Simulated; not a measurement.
Cartesian coordinates (Å):
```xyz
65

Ge    -0.0174     0.0071    -0.0126
Si    -1.3882    -1.3886     1.3806
Si    -1.4044     1.3787    -1.4127
Si     1.3802    -1.3806    -1.3869
Si     1.3693     1.3913     1.3746
Si    -2.7360    -2.7385    -0.0045
Si    -2.7558    -0.0192    -2.7420
Si    -2.7246    -0.0321     2.7715
Ge    -2.7612     2.7750    -0.0002
Si    -0.0022    -2.7258    -2.7425
Si     0.0030    -2.7431     2.7184
Ge     0.0251     2.7278    -2.7995
Si    -0.0043     2.7315     2.7444
Si     2.7269    -2.7353    -0.0054
Si     2.7654    -0.0161    -2.7213
Si     2.7211     0.0010     2.7170
Si     2.7242     2.7460     0.0001
Si    -4.0987    -1.4751    -1.4594
Ge    -4.1525     1.4612     1.5385
Si    -1.4738    -4.0775    -1.4843
Si    -1.4737    -1.4680    -4.0935
Si    -1.4624     1.4582     4.0980
Si    -1.4555     4.1213     1.5068
Si     1.4697    -4.0951     1.4568
Si     1.4694    -1.4773     4.0674
Si     1.5460     1.4253    -4.1342
Si     1.4865     4.1077    -1.4773
Si     4.0757    -1.4685     1.4604
Si     4.0850     1.4825    -1.4587
H     -3.6047    -3.6253     0.8586
H     -3.6392     0.8364    -3.6216
H     -3.5615    -0.9190     3.6652
H     -3.6675     3.6874    -0.8839
H      0.8606    -3.6047    -3.6195
H     -0.8617    -3.6184     3.5971
H     -0.8530     3.6269    -3.7241
H      0.8735     3.5854     3.6316
H      3.6069    -3.6028    -0.8764
H      3.6705    -0.8995    -3.5499
H      3.5966     0.8651     3.5962
H      3.6012     3.6137     0.8743
H     -4.7510    -2.4458    -2.4158
H     -5.1903    -0.7420    -0.7284
H     -5.3261     0.7424     0.8243
H     -4.7604     2.4670     2.5631
H     -2.4490    -4.6913    -2.4621
H     -0.7634    -5.1994    -0.7782
H     -2.4276    -2.4471    -4.7372
H     -0.7594    -0.7296    -5.1922
H     -2.4426     2.4258     4.7196
H     -0.7326     0.7654     5.2157
H     -2.4231     4.7443     2.4852
H     -0.7265     5.2347     0.8059
H      0.7556    -5.2071     0.7390
H      2.4420    -4.7206     2.4295
H      0.7537    -0.7717     5.1859
H      2.4523    -2.4446     4.6850
H      0.8519     0.6998    -5.2536
H      2.5290     2.3946    -4.7473
H      0.7397     5.2051    -0.7704
H      2.4737     4.7510    -2.4222
H      4.6988    -2.4366     2.4390
H      5.1903    -0.7575     0.7436
H      5.2073     0.7904    -0.7356
H      4.6994     2.4540    -2.4398
```
Charge 0, multiplicity 1.

Question: What is the computed total energy, HOMO and HOMO–LUMO gap (PBE-D3(BJ)/def2-SVP)?

Answer: 
The total energy is -15559.2864 Ha and the HOMO is -6.14 eV. The HOMO–LUMO gap is 3.72 eV.
